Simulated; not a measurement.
`[F][Al]([F])[SeH]` + `FC1O[SiH2]1` → `FC1([SeH])O[SiH2]1` + `[F][AlH][F]`  (formal exchange of groups at the Se–Al bond)

Program: an electronic-structure code. Geometries: PBE0-D4/def2-TZVP. ΔE: electronic, gas phase. CCSD(T)/CBS adds triple-zeta CCSD(T) − MP2 to the extrapolated MP2 energy (def2 sets, frozen cores). This one scheme is used for every species. Functionals use def2-TZVPP. For Se outer-core shells are correlated without core-valence functions, which leaves a few kJ/mol of doubt a bond. Scalar relativity is left out up to krypton. One conformer a species, not always the lowest.

`[F][Al]([F])[SeH]`:

```xyz
5

F     2.011   -0.248   -0.868
Al    0.523   -0.334   -0.194
F    -0.073   -1.795    0.244
Se   -0.682    1.583    0.119
H    -1.779    0.794    0.699
```

`FC1O[SiH2]1`:

```xyz
7

F     0.294    0.653   -1.833
C    -0.418    0.406   -0.701
O    -0.519   -0.978   -0.412
Si    0.396   -0.243    0.790
H    -1.381    0.911   -0.767
H     1.841   -0.543    0.786
H    -0.213   -0.205    2.137
```

`FC1([SeH])O[SiH2]1`:

Z-matrix (Å, degrees):
```
C
Se 1 1.943
O 1 1.409 2 111.3
F 1 1.355 2 111.6 3 -126.1
Si 1 1.821 2 125.2 3 69.4
H 2 1.468 1 93.4 3 -168.0
H 5 1.476 1 121.3 2 166.5
H 5 1.476 1 122.2 2 0.4
```

`[F][AlH][F]`:

Cartesian coordinates in Å:
```
F -0.462 -1.538 -0.234
Al 0.010 0.010 0.029
F -0.021 1.048 -1.238
H 0.473 0.480 1.442
```

| level | ΔE (eV) |
| --- | --- |
| PBE-D4 | 1.52 |
| ωB97X-V | 1.57 |

Problem. What does CCSD(T)/CBS give? (Estimate.)

Solution. Computed: +1.62 eV. The listed levels differ from it by -0.10, -0.05 eV.

Largest T1 diagnostic among the species: 0.015.

The D4 term adds −0.05 eV with B3LYP and −0.03 eV with PBE0; it sums over pairs of atoms, weighted by their polarisabilities, and B3LYP, whose exchange is more repulsive, gets the larger term. From PBE to PBE0 (25 % exact exchange), in def2-TZVPP and without D4, ΔE moves by +0.09 eV.

B3LYP here is the variant with VWN-RPA as its local correlation; programs differ in this.

CCSD(T)/CBS has its own doubt, a few kJ/mol and more with outer-core shells, so smaller differences from it don't rank the levels.

Wall-clock times of runs on species here (4 to 8 atoms): PBE-D4/def2-TZVPP single point (4 runs), 1.5 to 3.5 s each on 2 to 4 threads; PBE0-D4/def2-TZVPP single point (4 runs), 1.6 to 4.2 s each on 2 to 4 threads; wB97X-V/def2-TZVPP single point (4 runs), 4.7 to 14 s each on 2 to 4 threads; PBE0-D4/def2-TZVP relaxation (4 runs), 9.5 to 43 s each on 2 to 4 threads; CCSD(T)/def2-TZVPP single point (4 runs), 8.1 s to 2.8 min each on 2 to 4 threads; PBE0-D4/def2-TZVP vibrational analysis (3 runs), 21 s to 2.1 min each on 2 threads. The processor was Arm Neoverse V1 (where recorded). Some hosts were shared with other jobs. The program was a development build.
